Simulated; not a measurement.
Starting geometry of a relaxation: CH8Si3, drawn as C[SiH2][SiH]=[SiH2].

```xyz
12

Si     1.0596     0.7419    -0.4725
Si    -0.7645     0.3829     0.7630
C     -2.0709    -0.4346    -0.2891
Si     2.7435    -0.3265    -0.1118
H      1.0127     1.6854    -1.5990
H     -0.4235    -0.4965     1.8909
H     -1.2738     1.6648     1.2719
H     -2.3261     0.2274    -1.1420
H     -2.9779    -0.6159     0.3232
H     -1.6842    -1.4009    -0.6733
H      2.7703    -1.3012     0.9888
H      3.9349    -0.1268    -0.9501
```
Charge 0, spin multiplicity 1.

Q: Describe the outcome of relaxing it with B3LYP (VWN5)/def2-TZVP, restricted as run.

A: After 12 energy evaluations the energy has fallen by 6.86 kcal/mol and the intended bonds are there. The end point (C1): minimum.

Final geometry:
```xyz
12

Si     1.1324     0.8727    -0.3746
Si    -0.8480     0.3945     0.7675
C     -2.1618    -0.4340    -0.2983
Si     2.8481    -0.4204    -0.2015
H      1.0457     1.6669    -1.6250
H     -0.4715    -0.4770     1.9092
H     -1.3895     1.6639     1.3199
H     -2.4354     0.1983    -1.1452
H     -3.0633    -0.6196     0.2911
H     -1.8030    -1.3877    -0.6885
H      3.0459    -1.2543     1.0028
H      4.1005    -0.2033    -0.9575
```

Another start of this set ends 0.75 kcal/mol lower at this level ([SiH2]=C([SiH3])[SiH3]; C2v). Bonds are judged by distance (1.2 times the sum of covalent radii, 1.32 for bridging hydrogen, 1.5 where pieces are held stiffly; atoms across a flat four-ring of two O, N, S or halogen bridges, and doubly bridged s-block atoms, are not joined).
